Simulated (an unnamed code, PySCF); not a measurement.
Donor–acceptor adduct: BFH2 (SMILES BF) (first 4 atoms) with NH3 (SMILES N); geometry from B3LYP-D3(BJ)/def2-TZVP, rigid monomers moved along the line of their centres of mass till B1···N5 is 1.52 Å.
(charge 0, multiplicity 1):
```
atom    x (Å)    y (Å)   z (Å)
----  -------  -------  ------
B     -0.1265  -0.3731  1.4373
F      0.9369   0.3792  0.9221
H     -1.2210   0.0935  1.2095
H     -0.0257  -1.5662  1.2531
N      0.0908  -0.1772  2.9308
H      0.0406   0.8063  3.1849
H      0.9980  -0.5328  3.2217
H     -0.6335  -0.6812  3.4344
```

Interaction energies are E(AB) − E(A) − E(B) at the monomers' geometry in the complex; basis-set methods are counterpoise corrected. Rows marked so take none.

Rows in 6-31G* carry no dispersion term and start afresh at each structure (6-31G* with six Cartesian d functions). MP2/6-31G* freezes PySCF's default core.

Codes used: the unnamed code with Gaussian orbitals; PySCF for 6-31G* rows, the dispersion terms. Values without a source in brackets are computed.

### Question
Give the interaction energy at the level B3LYP/6-31G* (no counterpoise).

### Answer
-1449 meV

### Question
What interaction energy does MP2/6-31G* give?

### Answer
-1188 meV

### Question
Give the interaction energy at the level B3LYP-D3(BJ)/def2-TZVPPD.

### Answer
-1405 meV
